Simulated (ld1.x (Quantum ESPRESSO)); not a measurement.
Building the TM potential for C (Z = 6) (PBE, scalar-relativistic).

Input for ld1.x (Quantum ESPRESSO) 7.5:

```
&input
   title='C', zed=6., rel=1, dft='PBE', iswitch=3,
   config='[He] 2s2 2p2 3d-2',
   nld=3, rlderiv=3.50, eminld=-3.0, emaxld=5.0, deld=0.02
 /
 &inputp
   pseudotype=2, tm=.true., lloc=-1, rcloc=3.00,
   nlcc=.true., rcore=1.00,
   file_pseudopw='C.UPF', file_wfcaegen='ae.wfc', file_wfcncgen='nc.wfc', file_beta='beta', file_chi='chi'
 /
3
2S  1  0   2.00   0.00  1.20  1.20  0.0
2P  2  1   2.00   0.00  3.10  3.10  0.0
3D  3  2  -2.00  -0.15  3.20  3.20  0.0
 &test
   configts(1)='2s2 2p2'
 /
```

Command:

```bash
ld1.x < C.in > C.out
```

Resulting log (shortened: banner, matrices, multipoles, cross overlaps and the repeated all-electron block are left out):

```
Program LD1 v.7.5
     --------------------------- All-electron run ----------------------------

     C
     scalar relativistic calculation

     atomic number is  6.00
     dft =PBE   lsd =0 sic =0 latt =0  beta=0.20 tr2=1.0E-14
     Exchange-correlation= PBE
                           (   1   4   3   4   0   0   0)
     mesh =1073 r(mesh) = 100.30751 a.u. xmin = -7.00 dx = 0.01250
     1 Ry =  13.60569312 eV, c = 137.03599908

     n l     nl                  e(Ry)          e(Ha)          e(eV)
     1 0     1S 1( 2.00)       -20.0931       -10.0465      -273.3801
     2 0     2S 1( 2.00)        -1.0107        -0.5053       -13.7509
     2 1     2P 1( 2.00)        -0.3885        -0.1942        -5.2856

     final scf error:  7.5E-15 reached in  29 iterations

     Etot =     -75.529949 Ry,     -37.764975 Ha,   -1027.637314 eV

     Ekin =      75.328024 Ry,      37.664012 Ha,    1024.889976 eV
     Encl =    -176.093472 Ry,     -88.046736 Ha,   -2395.873743 eV
     Eh   =      35.391585 Ry,      17.695793 Ha,     481.527051 eV
     Exc  =     -10.156087 Ry,      -5.078043 Ha,    -138.180598 eV

     normalization and overlap integrals

     s(1S/1S) =  1.000000  <r> =   0.2706  <r2> =    0.0993  r(max) =   0.1730
     s(2S/2S) =  1.000000  <r> =   1.5715  <r2> =    2.9912  r(max) =   1.2162
     s(2P/2P) =  1.000000  <r> =   1.7999  <r2> =    4.2589  r(max) =   1.2011

     ------------------------ End of All-electron run ------------------------

     --------------------- Generating NC pseudopotential ---------------------

      Generating local potential from pseudized AE potential:
      Matching radius rcloc =   3.0000

      Local pseudo, rcloc= 3.029 Estimated cut-off energy=     2.66 Ry

      Computing core charge for nlcc:

       r > 1.01 : true rho core
       r < 1.01 : rho core = a sin(br)/r    a=   0.08  b=   2.80

      Integrated core pseudo-charge :   0.04

      Wfc   2S  rcut= 1.201  Using Troullier-Martins method

      Wfc   2P  rcut= 3.106  Using Troullier-Martins method

      Wfc   3D  rcut= 3.184  Using Troullier-Martins method

     ------------------- End of pseudopotential generation -------------------

     Computing logarithmic derivative in   3.49737
     Computing logarithmic derivative in   3.49737
     Computing the partial wave expansion
     R is outside the sphere for l=    0 j= 0.00
     R is outside the sphere for l=    1 j= 0.00
     R is outside the sphere for l=    2 j= 0.00

     ---------------------- Testing the pseudopotential ----------------------

     C
     scalar relativistic calculation

     atomic number is  6.00   valence charge is  4.00
     dft =PBE   lsd =0 sic =0 latt =0  beta=0.20 tr2=1.0E-14
     mesh =1073 r(mesh) = 100.30751 xmin = -7.00 dx = 0.01250

     n l     nl             e AE (Ry)        e PS (Ry)    De AE-PS (Ry)
     1 0     2S   1( 2.00)       -1.01067       -1.01068        0.00001
     2 1     2P   1( 2.00)       -0.38849       -0.38849        0.00000

     eps = 7.9E-15  iter =  4

     Etot =     -75.529949 Ry,     -37.764975 Ha,   -1027.637314 eV
     Etotps =   -10.520847 Ry,      -5.260424 Ha,    -143.143420 eV

     Ekin =       5.348231 Ry,       2.674116 Ha,      72.766395 eV
     Encl =     -18.013659 Ry,      -9.006830 Ha,    -245.088317 eV
     Ehrt =       8.498633 Ry,       4.249316 Ha,     115.629790 eV
     Ecxc =      -2.809194 Ry,      -1.404597 Ha,     -38.221037 eV
     (Ecc =      -0.014861 Ry,      -0.007430 Ha,      -0.202190 eV)
     Epseu=      -3.544858 Ry,      -1.772429 Ha,     -48.230252 eV

     ---------------------- End of pseudopotential test ----------------------
```

Generation and configuration tests took about 0.87 s on one core of a shared server CPU.
